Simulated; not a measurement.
Two isomers of C2H6AlN: A = `C=[C](N)[AlH2]`, B = `C[N]1[CH2][AlH]1`.

Calculated with an electronic-structure code (gas phase, PBE0-D4/def2-TZVP geometries, no zero-point term in ΔE). CCSD(T)/CBS is the MP2 limit (def2-TZVPP, def2-QZVPP) plus CCSD(T) − MP2 in def2-TZVPP, frozen cores. DFT in def2-TZVPP. B3LYP here is the variant with VWN-RPA as its local correlation; programs differ in this. One conformer a species, not always the lowest.

Problem. Which is lower in electronic energy at CCSD(T)/CBS, and by how much? (Estimate.)

Solution. Computed: A, by 9.7 kcal/mol.

Problem. Give E(B) − E(A) in kcal/mol with CCSD(T)/def2-SVP, B2PLYP, BLYP-D4, ωB97M-V, MP2/def2-TZVPP, B3LYP-D4, r2SCAN-D4. (Estimate.)

Solution. The calculation gave: CCSD(T)/def2-SVP 8.5, B2PLYP 10.2, BLYP-D4 11.8, ωB97M-V 10.1, MP2/def2-TZVPP 7.5, B3LYP-D4 11.7, r2SCAN-D4 9.1. None reverses the order clearly.

Problem. Does the order hold for the free energy at 298.15 K (harmonic terms from PBE0-D4)? (Estimate.)

Solution. The calculation gave: Yes: G(B) − G(A) = +12.8 kcal/mol, for one conformer each.

Largest T1 diagnostic: 0.015.

In def2-TZVPP, CCSD(T) changes the Hartree–Fock value by −7.4 kcal/mol (the triples alone add −0.4 kcal/mol) and MP2 changes it by −9.3 kcal/mol. At CCSD(T), def2-SVP lies −1.2 kcal/mol from the extrapolated value and def2-TZVPP −0.3 kcal/mol.

Wall times of runs on species here (10 atoms): BLYP-D4/def2-TZVPP single point (2 runs), 2.3 to 2.6 s each; B3LYP-D4/def2-TZVPP single point (2 runs), 4.7 to 5.5 s each; MP2/def2-QZVPP single point (2 runs), 21 to 25 s each; PBE0-D4/def2-TZVP vibrational analysis (2 runs), 2.3 to 2.6 min each. They ran on 2 threads of Arm Neoverse V1 or Arm Neoverse V2. The hosts were shared with other jobs. The program was a development build.
